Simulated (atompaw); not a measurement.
## Pseudopotential generation for U: PAW (atompaw), PBE, scalar-relativistic.

atompaw 4.2.0.5 input, output lines left out:

```
U 92
GGA-PBE scalarrelativistic loggrid 2001 logderivrange -7 5 301
7 7 6 5 0 0
7 0 0
7 1 0
6 2 0
5 3 3
0 0 0
c
c
c
c
c
v
v
c
c
c
c
v
v
c
c
c
v
c
v
3
3.00 2.20 2.65 1.95
n
n
y
-1.3
n
y
-0.55
n
modrrkj vanderbiltortho gaussian
4 0 troulliermartins
2.00
3.00
3.00
2.40
3.00
3.00
1.95
3.00
```

**Question.** Does this generation succeed?

**Answer.** No. atompaw 4.2.0.5 stopped with "atompaw: The overlap operator has at least one negative eigenvalue!": the overlap operator built from these waves and projectors is not positive definite.

Time and hardware: the atompaw run behind this lasted 19 s of wall time on one thread (processor not recorded).
